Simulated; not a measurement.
Two isomers of C2H5IOSi: A = `C=C[SiH](O)I`, B = `OC1(I)C[SiH2]1`.

Program: an electronic-structure code. Geometries: PBE0-D4/def2-TZVP. ΔE: electronic, gas phase. CCSD(T)/CBS is the MP2 limit (def2-TZVPP, def2-QZVPP) plus CCSD(T) − MP2 in def2-TZVPP, frozen cores. Functionals use def2-TZVPP. B3LYP here is the variant with VWN-RPA as its local correlation; programs differ in this. def2 core potentials past Kr. For I outer-core shells are correlated without core-valence functions, which leaves a few kJ/mol of doubt a bond. One conformer a species, not always the lowest.

(1) Which isomer does CCSD(T)/CBS put lower? Give the gap. (Best estimate.)

(2) Give E(B) − E(A) in kcal/mol with PBE-D4, HF/def2-TZVPP, CCSD(T)/def2-TZVPP, B3LYP-D4, r2SCAN-D4, B2PLYP, PBE0-D4. (Best estimate.)

Largest T1 diagnostic: 0.011.

Answers

(1) The calculation gave: A, by 84.3 kcal/mol.

(2) The calculation gave: PBE-D4 75.1, HF/def2-TZVPP 96.9, CCSD(T)/def2-TZVPP 83.5, B3LYP-D4 83.6, r2SCAN-D4 80.7, B2PLYP 84.7, PBE0-D4 78.8. None reverses the order clearly.

From PBE to PBE0 (25 % exact exchange), in def2-TZVPP and without D4, E(B) − E(A) moves by +3.6 kcal/mol. In def2-TZVPP, CCSD(T) changes the Hartree–Fock value by −13.4 kcal/mol (the triples alone add −2.0 kcal/mol) and MP2 changes it by −13.4 kcal/mol.

Wall times of runs on species here (10 atoms): PBE-D4/def2-TZVPP single point (2 runs), 2.4 to 2.8 s each; r2SCAN-D4/def2-TZVPP single point (2 runs), 4.2 to 6 s each; PBE0-D4/def2-TZVP relaxation (2 runs), 45 s each; CCSD(T)/def2-TZVPP single point (2 runs), 4.1 to 4.4 min each. They ran on 4 threads of Arm Neoverse V1 or Arm Neoverse V2. The hosts were shared, and the program was a development build.
